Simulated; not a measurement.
Cu(NCMe)H (C₂H₄CuN), 8 atoms. Hardware: 4 threads of Arm Neoverse V2 on a shared host.

The 6-31G sets use Cartesian d functions. Correlated methods freeze 12 core orbitals.

**Question.** How many basis functions does each of these runs have, and roughly what does it cost? CAM-B3LYP-D4/def2-TZVP, charge 0 singlet, energy, from earlier orbitals; CCSD(T)/def2-TZVPP, charge 0 singlet, energy, from earlier orbitals; HF/def2-TZVP, charge 0 singlet, energy, from earlier orbitals; HF/6-31G, charge 0 singlet, energy; MP2/def2-TZVP, charge 0 singlet, energy, from earlier orbitals; revPBE-D4/def2-TZVP, charge 0 singlet, energy, from earlier orbitals; PBE-D4/def2-TZVPD, charge 0 singlet, energy, from earlier orbitals; LC-ωPBE/def2-TZVP, charge 0 singlet, energy, from earlier orbitals; PBE0-D4/def2-SVP, charge 1 doublet at the geometry of the charge 0 singlet, energy with a search over starts; PBE0-D4/def2-TZVPD, charge 0 singlet, energy, from earlier orbitals; ωB97X-V/def2-TZVP, charge 0 singlet, energy, from earlier orbitals; r2SCAN-D4/def2-TZVPD, charge 0 singlet, energy, from earlier orbitals.

**Answer.** Other jobs shared the machine, so times can vary by a factor of up to 3. A dash marks memory too small to be measured apart from the calling script's.

```json
{"run": "HF/6-31G, charge 0 singlet, energy", "functions": "64", "fitting or Cholesky vectors": "797", "wall time": "0.25 s", "peak host memory (GiB)": "–"}
{"run": "HF/def2-TZVP, charge 0 singlet, energy, from earlier orbitals", "functions": "162", "fitting or Cholesky vectors": "1507", "wall time": "0.75 s", "peak host memory (GiB)": "–"}
{"run": "revPBE-D4/def2-TZVP, charge 0 singlet, energy, from earlier orbitals", "functions": "162", "fitting or Cholesky vectors": "1144", "wall time": "1.1 s", "peak host memory (GiB)": "–"}
{"run": "MP2/def2-TZVP, charge 0 singlet, energy, from earlier orbitals", "functions": "162", "fitting or Cholesky vectors": "1258", "wall time": "1.1 s", "peak host memory (GiB)": "–"}
{"run": "LC-ωPBE/def2-TZVP, charge 0 singlet, energy, from earlier orbitals", "functions": "162", "fitting or Cholesky vectors": "1144", "wall time": "1.3 s", "peak host memory (GiB)": "–"}
{"run": "CAM-B3LYP-D4/def2-TZVP, charge 0 singlet, energy, from earlier orbitals", "functions": "162", "fitting or Cholesky vectors": "1233", "wall time": "1.5 s", "peak host memory (GiB)": "–"}
{"run": "PBE-D4/def2-TZVPD, charge 0 singlet, energy, from earlier orbitals", "functions": "195", "fitting or Cholesky vectors": "1200", "wall time": "1.5 s", "peak host memory (GiB)": "–"}
{"run": "PBE0-D4/def2-TZVPD, charge 0 singlet, energy, from earlier orbitals", "functions": "195", "fitting or Cholesky vectors": "1279", "wall time": "1.7 s", "peak host memory (GiB)": "–"}
{"run": "r2SCAN-D4/def2-TZVPD, charge 0 singlet, energy, from earlier orbitals", "functions": "195", "fitting or Cholesky vectors": "1200", "wall time": "2.9 s", "peak host memory (GiB)": "–"}
{"run": "ωB97X-V/def2-TZVP, charge 0 singlet, energy, from earlier orbitals", "functions": "162", "fitting or Cholesky vectors": "1222", "wall time": "3.9 s", "peak host memory (GiB)": "–"}
{"run": "PBE0-D4/def2-SVP, charge 1 doublet at the geometry of the charge 0 singlet, energy with a search over starts", "functions": "93", "fitting or Cholesky vectors": "991", "wall time": "4.6 s", "peak host memory (GiB)": "–"}
{"run": "CCSD(T)/def2-TZVPP, charge 0 singlet, energy, from earlier orbitals", "functions": "213", "fitting or Cholesky vectors": "1341", "wall time": "55 s", "peak host memory (GiB)": "3"}
```
